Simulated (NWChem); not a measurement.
```json
[
 {"": "A", "SMILES": "ClC(Cl)Br", "formula": "CHBrCl2", "geometry optimised at": "B3LYP/6-31G* (spherical d)"},
 {"": "B", "SMILES": "[F][ZrH]([F])[F]", "formula": "ZrHF3", "geometry optimised at": "PBE0/def2-SVP"},
 {"": "C", "SMILES": "[F][TiH]([F])[F]", "formula": "TiHF3", "geometry optimised at": "PBE0/def2-SVP"},
 {"": "D", "SMILES": "C=[CH][GaH][Cl]", "formula": "C2H4ClGa", "geometry optimised at": "PBE0/def2-SVP"}
]
```

**Question.** Rank by vertical ionisation energy (ΔSCF), lowest first, as NWChem gives it at PBE/def2-SVP; def2 core potentials past Kr. Flexible species stand in one conformer each, which need not be the lowest.

**Answer.** D (9.82 eV), A (10.15 eV), B (11.28 eV), C (11.75 eV)
